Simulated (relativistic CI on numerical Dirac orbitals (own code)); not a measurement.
## Line list: Forbidden lines, At XXXVII

Method of calculation: Dirac-Coulomb-Breit CI, separate exchange-only KLI orbitals for each configuration, QED by a radiative potential, unscaled Slater integrals (own radial code, finite nucleus).

Configurations in the expansion (outside the closed core [Ar] 3d10): 4s²4p⁶4d¹⁰4f³, 4s²4p⁶4d⁹4f⁴, 4s²4p⁶4d¹⁰4f²5s, 4s²4p⁵4d¹⁰4f⁴, 4s²4p⁶4d¹⁰4f²5p, 4s²4p⁶4d¹⁰4f5s², 4s²4p⁶4d¹⁰4f5s5p, 4s²4p⁶4d¹⁰4f²5d, 4s4p⁶4d¹⁰4f⁴, 4s²4p⁴4d¹⁰4f⁵, 4s²4p⁶4d⁹4f³5s, 4s²4p⁶4d¹⁰4f5p², 4s²4p⁶4d¹⁰4f5s5d, 4s²4p⁶4d⁹4f²5s², 4s²4p⁶4d¹⁰4f²5f, 4s²4p⁶4d¹⁰4f5p5d, 4s²4p⁶4d⁹4f³5p, 4s²4p⁶4d¹⁰4f²5g, 4s²4p⁶4d¹⁰4f²6s, 4s²4p⁶4d¹⁰4f5d², 4p⁶4d¹⁰4f⁵, 4s²4p⁶4d¹⁰4f²6p, 4s²4p⁵4d¹⁰4f²5s², 4s²4p⁵4d¹⁰4f³5s, 4s²4p⁶4d¹⁰4f²6d, 4s²4p⁶4d¹⁰4f²6g, 4s²4p⁶4d¹⁰4f²7s, 4s4p⁶4d¹⁰4f²5s², 4p⁶4d¹⁰4f⁴5s. Levels of other configurations are missing.

```tsv
λ vac (nm)	Lower	Upper	Type	A (s⁻¹)	E lower (eV)	E upper (eV)
80.627	4s²4p⁶4d¹⁰4f³ ⁴I°13/2 [6]	4s²4p⁶4d¹⁰4f³ ²I°13/2 [28]	M1	1.17e+03	11.8607	27.2382
82.700	4s²4p⁶4d¹⁰4f³ ⁴I°11/2 [3]	4s²4p⁶4d¹⁰4f³ ²H°11/2 [21]	M1	1.19e+03	7.2719	22.2640
89.036	4s²4p⁶4d¹⁰4f³ ⁴I°11/2 [3]	4s²4p⁶4d¹⁰4f³ ⁴G°9/2 [18]	M1	1.34e+03	7.2719	21.1972
89.856	4s²4p⁶4d¹⁰4f³ ⁴G°7/2 [11]	4s²4p⁶4d¹⁰4f³ ²F°5/2 [31]	M1	3.77e+03	15.8968	29.6949
92.173	4s²4p⁶4d¹⁰4f³ ⁴I°9/2 [1]	4s²4p⁶4d¹⁰4f³ ²G°7/2 [9]	M1	1.03e+03	0.0000	13.4512
95.911	4s²4p⁶4d¹⁰4f³ ²K°15/2 [10]	4s²4p⁶4d¹⁰4f³ ²L°17/2 [29]	M1	2.65e+03	15.0314	27.9584
99.615	4s²4p⁶4d¹⁰4f³ ⁴F°3/2 [2]	4s²4p⁶4d¹⁰4f³ ⁴D°5/2 [17]	M1	2.40e+03	6.4190	18.8653
110.40	4s²4p⁶4d¹⁰4f³ ²G°9/2 [5]	4s²4p⁶4d¹⁰4f³ ²H°11/2 [21]	M1	3.15e+03	11.0337	22.2640
110.93	4s²4p⁶4d¹⁰4f³ ⁴I°11/2 [3]	4s²4p⁶4d¹⁰4f³ ²K°13/2 [14]	M1	1.03e+04	7.2719	18.4490
111.08	4s²4p⁶4d¹⁰4f³ ²G°7/2 [9]	4s²4p⁶4d¹⁰4f³ ²D°5/2 [23]	M1	2.63e+03	13.4512	24.6128
112.37	4s²4p⁶4d¹⁰4f³ ⁴I°9/2 [1]	4s²4p⁶4d¹⁰4f³ ²G°9/2 [5]	M1	5.28e+03	0.0000	11.0337
114.49	4s²4p⁶4d¹⁰4f³ ⁴D°5/2 [17]	4s²4p⁶4d¹⁰4f³ ²F°5/2 [31]	M1	6.12e+03	18.8653	29.6949
121.99	4s²4p⁶4d¹⁰4f³ ²G°9/2 [5]	4s²4p⁶4d¹⁰4f³ ⁴G°9/2 [18]	M1	5.20e+03	11.0337	21.1972
125.93	4s²4p⁶4d¹⁰4f³ ⁴G°7/2 [11]	4s²4p⁶4d¹⁰4f³ ²H°9/2 [24]	M1	4.79e+03	15.8968	25.7419
127.47	4s²4p⁶4d¹⁰4f³ ⁴S°3/2 [8]	4s²4p⁶4d¹⁰4f³ ²D°3/2 [22]	M1	7.10e+03	13.3712	23.0976
128.21	4s²4p⁶4d¹⁰4f³ ⁴D°1/2 [13]	4s²4p⁶4d¹⁰4f³ ²D°3/2 [30]	M1	5.23e+03	18.4202	28.0910
128.31	4s²4p⁶4d¹⁰4f³ ⁴I°13/2 [6]	4s²4p⁶4d¹⁰4f³ ²L°15/2 [19]	M1	3.69e+03	11.8607	21.5235
139.71	4s²4p⁶4d¹⁰4f³ ⁴G°5/2 [4]	4s²4p⁶4d¹⁰4f³ ⁴D°5/2 [17]	M1	2.09e+03	9.9909	18.8653
147.70	4s²4p⁶4d¹⁰4f³ ⁴F°5/2 [7]	4s²4p⁶4d¹⁰4f³ ²G°7/2 [20]	M1	6.24e+03	13.1810	21.5756
152.61	4s²4p⁶4d¹⁰4f³ ²G°7/2 [9]	4s²4p⁶4d¹⁰4f³ ²G°7/2 [20]	M1	2.24e+03	13.4512	21.5756
159.93	4s²4p⁶4d¹⁰4f³ ²H°11/2 [12]	4s²4p⁶4d¹⁰4f³ ⁴G°11/2 [25]	M1	3.19e+03	18.1554	25.9077
160.06	4s²4p⁶4d¹⁰4f³ ²G°7/2 [9]	4s²4p⁶4d¹⁰4f³ ⁴G°9/2 [18]	M1	2.01e+03	13.4512	21.1972
160.21	4s²4p⁶4d¹⁰4f³ ²G°9/2 [5]	4s²4p⁶4d¹⁰4f³ ⁴F°9/2 [16]	M1	1.87e+03	11.0337	18.7726
170.50	4s²4p⁶4d¹⁰4f³ ⁴I°9/2 [1]	4s²4p⁶4d¹⁰4f³ ⁴I°11/2 [3]	M1	6.72e+03	0.0000	7.2719
178.34	4s²4p⁶4d¹⁰4f³ ⁴F°3/2 [2]	4s²4p⁶4d¹⁰4f³ ⁴S°3/2 [8]	M1	2.72e+03	6.4190	13.3712
183.35	4s²4p⁶4d¹⁰4f³ ⁴F°3/2 [2]	4s²4p⁶4d¹⁰4f³ ⁴F°5/2 [7]	M1	2.86e+03	6.4190	13.1810
188.19	4s²4p⁶4d¹⁰4f³ ⁴I°13/2 [6]	4s²4p⁶4d¹⁰4f³ ²K°13/2 [14]	M1	1.10e+03	11.8607	18.4490
190.98	4s²4p⁶4d¹⁰4f³ ²K°15/2 [10]	4s²4p⁶4d¹⁰4f³ ²L°15/2 [19]	M1	2.24e+03	15.0314	21.5235
209.93	4s²4p⁶4d¹⁰4f³ ⁴G°5/2 [4]	4s²4p⁶4d¹⁰4f³ ⁴G°7/2 [11]	M1	3.41e+03	9.9909	15.8968
270.19	4s²4p⁶4d¹⁰4f³ ⁴I°11/2 [3]	4s²4p⁶4d¹⁰4f³ ⁴I°13/2 [6]	M1	1.53e+03	7.2719	11.8607
```

Terms are leading LS components. Brackets give the number of a level in order of energy, since labels repeat. The list gives strong lines, with weight on those to low levels, among the lowest 400 of 9933 levels, so that lines to higher ones, which can be the strongest, are missing. Levels whose partners in the same complex of configurations lie outside the list can be far off, and so can their lines. Rates are taken at the computed energies, electric ones in the length gauge.

At this charge energies of transitions that change n are usually good to better than 1 %, and those within a shell (Δn = 0) to a few per cent. Terms inside the open d or f shell come out 10 to 20 % too wide with unscaled integrals.

LS names give the leading component of a level, which can be under half, so a name can repeat, a term be missing and a line seem to break the LS rules.

Time and hardware: the calculation behind this needed 24 s of wall time on one thread (processor not recorded).
